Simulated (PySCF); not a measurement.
Si(Cl)(Br)(vinyl)(NH2) (C2H5BrClNSi), SMILES C=C[Si](N)(Cl)Br. Atoms are numbered in the order given.

```xyz
11

C     -2.5474    -0.5680    -1.5674
C     -1.7772     0.3421    -0.9556
Si    -0.0019     0.0067    -0.5526
N      0.5709    -1.3715    -1.3976
Cl     1.0585     1.7586    -0.9657
Br     0.2849    -0.4338     1.6239
H     -2.1548    -1.5529    -1.8419
H     -3.5964    -0.3698    -1.8141
H     -2.1991     1.3183    -0.6883
H      1.3418    -1.9037    -1.0050
H      0.6206    -1.3425    -2.4129
```
Charge 0, spin multiplicity 1.

Geometry: B3LYP-D3(BJ)/def2-SVP. One conformer was computed; it need not be the lowest.

Calculation: HF/def2-TZVP (PySCF).

ESP charges are fitted to the potential on shells at 1.4 to 2.0 van der Waals radii. Atomic charges (e):

```csv
atom,ESP fit,Mulliken,IAO,Löwdin,meta-Löwdin
C1,-0.29,-0.22,-0.22,-0.17,-0.16
C2,-0.22,-0.36,-0.49,-0.31,-0.40
Si3,0.46,0.97,1.30,-0.32,1.17
N4,-0.96,-0.73,-0.90,-0.26,-0.77
Cl5,-0.18,-0.32,-0.38,0.18,-0.36
Br6,-0.14,-0.30,-0.31,0.16,-0.31
H7,0.19,0.16,0.15,0.13,0.12
H8,0.16,0.14,0.14,0.12,0.11
H9,0.16,0.13,0.15,0.14,0.12
H10,0.40,0.27,0.28,0.16,0.25
H11,0.42,0.26,0.27,0.16,0.24
```

Computed Mayer and Wiberg (Löwdin basis) orders of the bonds:
```
bond     Mayer  Wiberg
-------  -----  ------
C1–C2     1.91    2.19
C2–Si3    1.02    1.09
Si3–N4    1.14    1.50
Si3–Cl5   1.06    1.69
Si3–Br6   1.05    1.65
C1–H7     0.96    0.89
C1–H8     0.97    0.90
C2–H9     0.95    0.85
N4–H10    0.91    0.95
N4–H11    0.91    0.95
```
